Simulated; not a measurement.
Values are calculated unless marked as measured or tabulated.
Np, configuration [Rn] 5f4 6d1 7s2.

Level of theory: scalar-relativistic Kohn-Sham, PBEsol, spin-polarised, spherical densities, finite nucleus; open shells are filled with parallel spins first (spin-orbit coupling, left out, can overturn this in heavy ions); Fermi nuclear charge, rms radius 5.7436 fm (a radial shooting solver on a logarithmic mesh with Libxc functionals).

Energy parts (eV):
part                       energy
total                  -782094.48
kinetic                 922566.29
electron-nucleus      -1982436.24
Hartree                 290677.14
exchange-correlation    -12901.66

Orbitals (lengths in bohr, moments of r in powers of bohr; <r^-3> diverges for s and p1/2):
orbital  occ.  eigenvalue (eV)      <r>  <r^-3>
1s down     1        -118986.3  0.01344       -
1s up       1        -118986.3  0.01344       -
2s up       1        -22343.76  0.05642       -
2s down     1        -22343.74  0.05642       -
2p up       3        -18509.86  0.05270   49710
2p down     3        -18509.83  0.05270   49710
3s up       1        -5662.778   0.1456       -
3s down     1        -5662.403   0.1456       -
3p up       3        -4600.738   0.1500   12110
3p down     3        -4600.348   0.1500   12110
3d up       5        -3690.700   0.1365    1333
3d down     5        -3690.390   0.1365    1333
4s up       1        -1452.746   0.3149       -
4s down     1        -1452.481   0.3149       -
4p up       3        -1105.711   0.3395    3202
4p down     3        -1105.481   0.3395    3201
4d up       5        -760.6199   0.3521   322.0
4d down     5        -760.3672   0.3521   322.0
4f up       7        -396.7390   0.3474   72.28
4f down     7        -396.3582   0.3473   72.28
5s up       1        -325.6744   0.6535       -
5s down     1        -324.3974   0.6524       -
5p up       3        -217.7808   0.7362   766.3
5p down     3        -216.1055   0.7346   771.3
5d up       5        -105.3131   0.8627   62.93
5d down     5        -103.2161   0.8604   63.51
6s up       1         -50.7482    1.435       -
6s down     1         -48.3979    1.441       -
6p up       3         -24.7391    1.775   124.1
6p down     3         -22.7573    1.793   120.5
5f up       4          -5.1143    1.399   6.207
7s up       1          -4.5864    3.918       -
7s down     1          -3.8921    4.107       -
5f down     0          -2.8486    1.443   6.074
6d up       1          -2.6839    3.131   4.020
6d down     0          -1.6421    3.472   3.248
7p up       0          -1.2213    5.848   8.237
7p down     0          -0.9359    6.302   6.583

The highest occupied level is 6d up at -2.684 eV. The configuration is held as typed, so some empty levels lie below it. The electron density at the nucleus is 7.456e+06 e/bohr^3 (large components only).

Cost: the calculation behind this took 0.37 s (wall time) on one thread (processor not recorded).
